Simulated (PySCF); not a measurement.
H2B3O3, charge +1, singlet, geometry from GFN2-xTB (a state made from the parent by changing its charge); DF-R2SCAN/LANL2DZ run with PySCF.

Input for PySCF:
```python
from pyscf import gto, scf, dft

mol = gto.Mole()
mol.atom = '''
    B     0.723876    0.903928   -0.383448
    O     1.414317   -0.118652   -0.124398
    B     0.569999   -1.200438    0.331952
    O    -0.728071   -0.909167    0.385670
    B    -1.348093    0.228806    0.080216
    O    -0.476233    1.290069   -0.372519
    H     1.079105   -2.208776    0.607274
    H    -2.488117    0.449296    0.139100
'''
mol.basis = 'lanl2dz'
mol.charge = 1
mol.spin = 0
mol.verbose = 4
mol.build()

mf = dft.RKS(mol)
mf.xc = 'r2scan'
mf = mf.density_fit(auxbasis='def2-universal-jkfit')
mf.kernel()
mf.analyze()
```

What the program printed (banner, timings and long lists left out):

```
PySCF version 2.14.0

[INPUT] verbose = 4
[INPUT] num. atoms = 8
[INPUT] num. electrons = 40
[INPUT] charge = 1
[INPUT] spin (= nelec alpha-beta = 2S) = 0
[INPUT] symmetry False subgroup None
[INPUT] Mole.unit = angstrom
[INPUT] Symbol           X                Y                Z      unit          X                Y                Z       unit  Magmom
[INPUT]  1 B      0.723876000000   0.903928000000  -0.383448000000 AA    1.367927388146   1.708176356326  -0.724611703012 Bohr   0.0
[INPUT]  2 O      1.414317000000  -0.118652000000  -0.124398000000 AA    2.672671783316  -0.224219784132  -0.235078150444 Bohr   0.0
[INPUT]  3 B      0.569999000000  -1.200438000000   0.331952000000 AA    1.077142001276  -2.268499049521   0.627298366502 Bohr   0.0
[INPUT]  4 O     -0.728071000000  -0.909167000000   0.385670000000 AA   -1.375854789238  -1.718076631492   0.728810674461 Bohr   0.0
[INPUT]  5 B     -1.348093000000   0.228806000000   0.080216000000 AA   -2.547526560443   0.432380675657   0.151586270808 Bohr   0.0
[INPUT]  6 O     -0.476233000000   1.290069000000  -0.372519000000 AA   -0.899949941480   2.437877091792  -0.703958886197 Bohr   0.0
[INPUT]  7 H      1.079105000000  -2.208776000000   0.607274000000 AA    2.039212909649  -4.173981710512   1.147581542569 Bohr   0.0
[INPUT]  8 H     -2.488117000000   0.449296000000   0.139100000000 AA   -4.701859695874   0.849046388863   0.262860903927 Bohr   0.0

nuclear repulsion = 196.581709345346
number of shells = 34
number of NR pGTOs = 158
number of NR cGTOs = 58
basis = lanl2dz
ecp = {}

******** <class 'pyscf.df.df_jk.DFRKS'> ********
method = DFRKS
initial guess = minao
damping factor = 0
level_shift factor = 0
DIIS = <class 'pyscf.scf.diis.CDIIS'>
diis_start_cycle = 1
diis_space = 8
diis_damp = 0
SCF conv_tol = 1e-09
SCF conv_tol_grad = None
SCF max_cycles = 50
direct_scf = False
XC library pyscf.dft.libxc version 7.1.2
    S. Lehtola, C. Steigemann, M. J. T. Oliveira, and M. A. L. Marques,  SoftwareX 7, 1–5 (2018)
XC functionals = r2scan
    J. W. Furness, A. D. Kaplan, J. Ning, J. P. Perdew, and J. Sun,  J. Phys. Chem. Lett. 11, 8208–8215 (2020)
    J. W. Furness, A. D. Kaplan, J. Ning, J. P. Perdew, and J. Sun,  J. Phys. Chem. Lett. 11, 9248–9248 (2020)
    J. W. Furness, A. D. Kaplan, J. Ning, J. P. Perdew, and J. Sun,  J. Phys. Chem. Lett. 11, 8208–8215 (2020)
    J. W. Furness, A. D. Kaplan, J. Ning, J. P. Perdew, and J. Sun,  J. Phys. Chem. Lett. 11, 9248–9248 (2020)
radial grids:
    Treutler-Ahlrichs [JCP 102, 346 (1995); DOI:10.1063/1.469408] (M4) radial grids

becke partition: Becke, JCP 88, 2547 (1988); DOI:10.1063/1.454033
pruning grids: <function nwchem_prune>
grids dens level: 3
symmetrized grids: False
atomic radii adjust function: <function treutler_atomic_radii_adjust>
small_rho_cutoff = 0
Set gradient conv threshold to 3.16228e-05
Initial guess from minao.
tot grids = 104000
init E= -302.545296423309
  HOMO = -0.424158007363491  LUMO = -0.138655753224988  gap/eV = 7.76891
cycle= 1 E= -300.87561193273  delta_E= 1.67  |g|= 0.994  |ddm|= 3.44
  HOMO = -0.468143689754947  LUMO = -0.362527008332021  gap/eV = 2.87398
cycle= 2 E= -299.957665368273  delta_E= 0.918  |g|= 2.24  |ddm|= 2.65
  HOMO = -0.578497402889566  LUMO = -0.341572171305542  gap/eV = 6.44706
cycle= 3 E= -301.074805170845  delta_E= -1.12  |g|= 0.277  |ddm|= 2.02
  HOMO = -0.560058622064901  LUMO = -0.369679838076489  gap/eV = 5.18047
cycle= 4 E= -301.091721691177  delta_E= -0.0169  |g|= 0.14  |ddm|= 0.351
  HOMO = -0.564068768850494  LUMO = -0.374278520168224  gap/eV = 5.16446
cycle= 5 E= -301.095143415702  delta_E= -0.00342  |g|= 0.0421  |ddm|= 0.123
  HOMO = -0.565123873607301  LUMO = -0.370534603444223  gap/eV = 5.29504
cycle= 6 E= -301.09565392824  delta_E= -0.000511  |g|= 0.0055  |ddm|= 0.0577
  HOMO = -0.565579203265039  LUMO = -0.371409494996253  gap/eV = 5.28363
cycle= 7 E= -301.095660698099  delta_E= -6.77e-06  |g|= 0.00117  |ddm|= 0.00651
  HOMO = -0.565548823945907  LUMO = -0.371146815933544  gap/eV = 5.28995
cycle= 8 E= -301.095661184186  delta_E= -4.86e-07  |g|= 0.000175  |ddm|= 0.00196
  HOMO = -0.56555898896403  LUMO = -0.371156695574762  gap/eV = 5.28996
cycle= 9 E= -301.09566119126  delta_E= -7.07e-09  |g|= 2.28e-05  |ddm|= 0.000175
  HOMO = -0.565559735596727  LUMO = -0.371155182429198  gap/eV = 5.29002
cycle= 10 E= -301.095661191221  delta_E= 3.88e-11  |g|= 2.83e-05  |ddm|= 3.65e-05
  HOMO = -0.565560252435987  LUMO = -0.371154201691444  gap/eV = 5.29006
Extra cycle  E= -301.09566119044  delta_E= 7.81e-10  |g|= 6.78e-05  |ddm|= 6.91e-05
converged SCF energy = -301.09566119044
**** SCF Summaries ****
Total Energy =                        -301.095661190439841
Nuclear Repulsion Energy =             196.581709345346013
One-electron Energy =                 -789.253810100649389
Two-electron Energy =                  291.576439564863563
Two-electron Coulomb Energy =          330.044371420703840
DFT Exchange-Correlation Energy =      -38.467931855840249
HOMO-LUMO gap [eV] =                     5.290058091433452
**** MO energy ****
MO #1   energy= -19.2910923864426  occ= 2
MO #2   energy= -19.2910589230169  occ= 2
MO #3   energy= -19.2527051998     occ= 2
MO #4   energy= -7.07487737761865  occ= 2
MO #5   energy= -6.98897704838771  occ= 2
MO #6   energy= -6.98896456666289  occ= 2
MO #7   energy= -1.38189409701231  occ= 2
MO #8   energy= -1.3290332573276   occ= 2
MO #9   energy= -1.2919558768176   occ= 2
MO #10  energy= -0.866729775549142 occ= 2
MO #11  energy= -0.837220473136254 occ= 2
MO #12  energy= -0.806249020219374 occ= 2
MO #13  energy= -0.744256113901904 occ= 2
MO #14  energy= -0.724952888912837 occ= 2
MO #15  energy= -0.634674667801492 occ= 2
MO #16  energy= -0.632494847756533 occ= 2
MO #17  energy= -0.629477680634174 occ= 2
MO #18  energy= -0.627614862018166 occ= 2
MO #19  energy= -0.576021944942055 occ= 2
MO #20  energy= -0.565560252435987 occ= 2
MO #21  energy= -0.371154201691444 occ= 0
MO #22  energy= -0.296292571990205 occ= 0
MO #23  energy= -0.276886977024556 occ= 0
MO #24  energy= -0.205503094390831 occ= 0
MO #25  energy= -0.144172666829991 occ= 0
MO #26  energy= -0.0833365495946339 occ= 0
MO #27  energy= -0.070032573968084 occ= 0
MO #28  energy= -0.0279830784966604 occ= 0
 ** Mulliken pop on meta-lowdin orthogonal AOs  **
 ** Mulliken pop  **
 ** Mulliken atomic charges  **
charge of    0B =      0.74617
charge of    1O =     -0.26486
charge of    2B =      0.43143
charge of    3O =     -0.27168
charge of    4B =      0.43143
charge of    5O =     -0.26480
charge of    6H =      0.09616
charge of    7H =      0.09616

WARN: System has nonzero charge 1; the dipole moment is origin-dependent.
Location of origin: [0. 0. 0.]

Dipole moment(X, Y, Z, Debye):  0.95177,  1.18881, -0.50427
```
